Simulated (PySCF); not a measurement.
PtCpH(PH3), C5H9PPt (singlet state).
Cartesian coordinates in Å at the PBE0-D3(BJ)/def2-SVP level; atoms count from 1:
```xyz
16
C5H9PPt angstrom
Pt     0.1937   -0.0123   -0.7029
C      1.6839   -0.2010    0.9772
C      0.7133   -1.2012    1.2967
C     -0.5021   -0.5287    1.5563
C     -0.2592    0.8893    1.5324
C      1.0886    1.0969    1.1999
H      2.7346   -0.3817    0.7546
H      0.8676   -2.2782    1.2782
H     -1.4513   -1.0025    1.8049
H     -0.9985    1.6644    1.7290
H      1.5937    2.0557    1.0999
H      1.1668    0.0533   -1.9184
P     -1.3485   -0.0384   -2.2610
H     -1.0044    0.3910   -3.5669
H     -2.5378    0.7273   -2.0980
H     -1.9746   -1.2680   -2.6154
```

Probes without a nucleus sit at each ring's centroid and 1 Å off its mean plane on both sides; NICS is minus the shielding there, NICSzz its component along the normal. Level: GIAO B3LYP/pcSseg-1 (def2-TZVP on Pt) (PySCF, non-relativistic apart from core potentials, gas phase) on the PBE0-D3(BJ)/def2-SVP geometry, one conformer. Atoms past krypton carry core potentials. Spin–orbit coupling is left out although an atom past zinc is present.

Ring bond lengths (Å): C2–C3 1.430, C3–C4 1.413, C4–C5 1.439, C5–C6 1.404, C6–C2 1.445.

Q: Give the NICS values of each ring in ppm.

A: 
```
          ring                   type  NICS(0)  NICS(1), two faces  NICS(1)zz, two faces  rms pucker (Å)  centre to ring atoms, mean (Å)
C2–C3–C4–C5–C6  5-membered carbocycle    -17.5        -40.2 / -9.6         -65.1 / -29.9            0.03                            1.21
```

Q: What do they say, and how far can they be read as aromaticity?

A: 
- C2–C3–C4–C5–C6: mean NICS(1)zz -47.5 ppm, shielded. C2, C3, C4, C5, C6 have four or more neighbours, so the value isn't read as a sign of a π ring current. The two faces differ by 35.2 ppm, so no symmetry operation interchanges them. NICS(0) lies 7 ppm above the mean NICS(1).

Q: At the second NICS(1) probe listed for ring C2–C3–C4–C5–C6, 1 Å off the ring, how large is the induced field along the normal in 9.4 T applied along it?

A: NICSzz × B0 = -29.9 ppm × 9.4 T = -281 μT, against the applied field.

Q: Give the inner angles of the rings.

A: 
- C2–C3–C4–C5–C6: C2 108.3°, C3 107.0°, C4 108.7°, C5 108.2°, C6 107.4°; sum 539.6° against 540° for a flat convex ring.

Q: How shielded are the nuclei of the rings and their hydrogens (means over atoms taken as equivalent)?

A: 
| atoms | environment | σ isotropic (ppm) | principal values of the symmetric part, first atom (ppm) |
| --- | --- | --- | --- |
| C2 (×5) | carbon bonded to 2 C, Pt and H | 85.3 | 39.7, 90.4, 156.6 |
| H7 (×5) | hydrogen on carbon | 25.86 | 21.4, 22.7, 34.3 |

Q: How do the values depend on the level or the medium?

A: 
| level | NICS(0), C2–C3–C4–C5–C6 | mean NICS(1)zz, C2–C3–C4–C5–C6 |
| --- | --- | --- |
| B3LYP/pcSseg-1 (def2-TZVP on Pt), gas | -17.5 | -47.5 |
| PBE0/pcSseg-1 (def2-TZVP on Pt), gas | -17.8 | -48.8 |

The geometry is the same throughout.

Wall times with 16 atoms in the input: B3LYP/pcSseg-1 Pt:def2-TZVP NMR shielding, 95 s; PBE0/pcSseg-1 Pt:def2-TZVP NMR shielding, 2.5 min. They ran on one thread of Intel Xeon at 2.5 GHz. Each time covers all that its run computed. The hosts were shared with other jobs.
